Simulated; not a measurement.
The numbers below are computed, except where a source is named.
All-electron atom: No36+ in [Kr] 4d10 4f14 5s2 5p4.

Level of theory: Dirac Kohn-Sham, BLYP, spin-unpolarised, spherical densities, finite nucleus; open shells fill j = l - 1/2 first; Fermi nuclear charge, rms radius 5.9 fm (estimated from 0.836 A^(1/3) + 0.57 fm) (a radial shooting solver on a logarithmic mesh with Libxc functionals).

Energy parts (hartree):
part                       energy
total                 -36147.8418
kinetic                47397.4716
electron-nucleus      -93228.2127
Hartree                10219.0044
exchange-correlation    -536.1051

Orbitals (lengths in bohr, moments of r in powers of bohr):
| orbital | occ. | eigenvalue (hartree) | <r^2> | <r> | small-component weight |
|---|---|---|---|---|---|
| 1s1/2 | 2 | -5537.200 | 0.0001930 | 0.01162 | 1.63e-01 |
| 2s1/2 | 2 | -1112.368 | 0.002788 | 0.04783 | 3.92e-02 |
| 2p1/2 | 2 | -1079.933 | 0.001865 | 0.03803 | 3.96e-02 |
| 2p3/2 | 4 | -841.4294 | 0.003017 | 0.04972 | 3.18e-02 |
| 3s1/2 | 2 | -321.0764 | 0.01811 | 0.1252 | 1.37e-02 |
| 3p1/2 | 2 | -305.8362 | 0.01603 | 0.1167 | 1.37e-02 |
| 3p3/2 | 4 | -249.2238 | 0.02199 | 0.1374 | 1.14e-02 |
| 3d3/2 | 4 | -225.3369 | 0.01626 | 0.1177 | 1.13e-02 |
| 3d5/2 | 6 | -214.6106 | 0.01781 | 0.1236 | 1.08e-02 |
| 4s1/2 | 2 | -116.2148 | 0.08117 | 0.2679 | 5.26e-03 |
| 4p1/2 | 2 | -109.0335 | 0.07956 | 0.2641 | 5.17e-03 |
| 4p3/2 | 4 | -93.19225 | 0.1035 | 0.3020 | 4.31e-03 |
| 4d3/2 | 4 | -81.89494 | 0.09928 | 0.2938 | 4.10e-03 |
| 4d5/2 | 6 | -79.07220 | 0.1062 | 0.3043 | 3.91e-03 |
| 4f5/2 | 6 | -64.27409 | 0.09234 | 0.2831 | 3.58e-03 |
| 4f7/2 | 8 | -63.45860 | 0.09533 | 0.2879 | 3.50e-03 |
| 5s1/2 | 2 | -55.45417 | 0.2907 | 0.5105 | 2.16e-03 |
| 5p1/2 | 2 | -52.24972 | 0.2997 | 0.5173 | 2.09e-03 |
| 5p3/2 | 2 | -47.04721 | 0.3675 | 0.5733 | 1.83e-03 |

The highest occupied level is 5p3/2 at -1280.2 eV. Summed over all electrons, <r^2> = 5.352 bohr^2, which gives a Langevin (diamagnetic) susceptibility term of -4.24 x 10^-6 cm^3/mol. The density falls to 0.001 e/bohr^3 at r = 1.26 bohr. For comparison, the ionisation energy in NIST's Atomic Spectra Database is 1300 eV (theoretical). In exact Kohn-Sham theory the highest level is minus the ionisation energy, but local and semilocal functionals leave it too shallow, through self-interaction and a potential that decays too fast; potentials with the right tail come closer. The electron density at the nucleus is 1.45e+07 e/bohr^3.

Beside tabulated values, note that spin-unpolarised runs miss the spin-polarisation part of the exchange energy of open shells.

Time and hardware: the calculation behind this took 0.13 s (wall time) on one thread (processor not recorded).
